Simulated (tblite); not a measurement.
Species: C7H15OP.
InChI=1S/C7H15OP/c1-7(2,3)6-5-9(6,4)8/h6H,5H2,1-4H3/t6-,9-/m0/s1

Level: GFN2-xTB in tblite, geometry and Hessian alike; calculated harmonic values, unscaled, isolated species. The method is semi-empirical: single wavenumbers can be off by several per cent or more.

Harmonic wavenumbers (cm⁻¹): 43.5, 112.8, 119.4, 150.1, 206.2, 214.6, 243.1, 246.5, 254.7, 282.4, 306.7, 328.0, 354.4, 393.7, 453.2, 493.7, 649.0, 677.1, 727.1, 773.8, 822.1, 839.4, 860.9, 909.5, 961.0, 965.9, 968.8, 972.2, 1022.8, 1028.4, 1045.2, 1077.0, 1106.7, 1197.1, 1238.6, 1264.5, 1284.3, 1303.0, 1310.9, 1393.3, 1403.1, 1405.6, 1413.1, 1426.6, 1432.3, 1487.1, 1492.3, 1493.7, 1504.4, 1509.1, 1514.2, 2993.4, 3003.1, 3005.3, 3017.6, 3023.7, 3024.7, 3025.3, 3029.1, 3034.2, 3034.9, 3039.8, 3052.3, 3061.5, 3064.7, 3082.8.

A = 2320, B = 929.2, C = 890.0 MHz; mass 146.086 u (most abundant isotopes); point group C1, symmetry number 1.

Q: What is the zero-point energy?

A: Half the sum of the wavenumbers: 45088 cm⁻¹ = 128.91 kcal/mol.

Q: What is S at 400 K and 1 bar for an ideal gas of classical rigid rotors and harmonic oscillators?

A: Translation 42.33, rotation 30.38, vibration 47.19: S = 119.9 cal/(mol K).

Q: And Cp and H(400 K) − H(0)?

A: Cp = 58.46 cal/(mol K), of which vibrations give 50.51 (their classical limit is 66 R = 131.2); H(400 K) − H(0) = 13.37 kcal/mol without the zero-point energy, 10.19 from vibrations.

Q: Which modes carry the vibrational entropy at 400 K?

A: 43.5 cm⁻¹: 5.68; 112.8 cm⁻¹: 3.79; 119.4 cm⁻¹: 3.68; 150.1 cm⁻¹: 3.24; 206.2 cm⁻¹: 2.63; 214.6 cm⁻¹: 2.55 cal/(mol K); the other 60 give 25.62 together.

Q: How do the functions run with temperature in this model?

A: 
```
 T (K)  S (cal/(mol K))  Cp (cal/(mol K))  H − H(0) (kcal/mol)  G − H(0) (kcal/mol)  ln q(vib)
    50             58.7              12.6                 0.48                -2.45       0.43
   100             70.0              20.9                 1.32                -5.68       1.54
298.15            104.6              46.2                 8.03               -23.15       7.66
373.15            116.0              55.3                11.84               -31.42      10.06
   500            134.1              69.1                19.76               -47.30      14.12
   750            166.1              88.7                39.66               -84.93      21.88
  1000            193.6             101.9                63.58              -129.98      29.15
```

q(vib) and H(0) count from the zero-point level.

Q: What must be added to the electronic energy to get the Gibbs energy at 400 K and 1 bar?

A: ZPE + [H(400 K) − H(0)] − T·S = 128.91 + 13.37 − 47.96 = 94.32 kcal/mol.

Q: Blend soft modes into free rotors: weight 1/[1 + (100 cm⁻¹/ν̃)⁴] for the oscillator and the rest for a rotor with moment μB/(μ + B), μ = h/(8π²ν), B = 10⁻⁴⁴ kg m². What vibrational entropy results?

A: 44.93 cal/(mol K) in place of 47.19, which changes −T·S at 400 K by +0.90 kcal/mol.

Hindered rotation and anharmonicity are outside this model. The structure is chiral; the term R ln 2 for an equal mix with its mirror image is left out.

The values belong to the conformer `[CH3:1][C:2]([CH3:3])([CH3:4])[C@@H:5]1[CH2:6][P@:7]1([CH3:8])=[O:9]`: C1–C2–C5–C6 32°.

Cost: the GFN2-xTB harmonic vibrations run behind this (24 atoms in its input) took 0.95 s (wall time) on one thread of Arm Neoverse V2. The host was shared, so the time is rough.
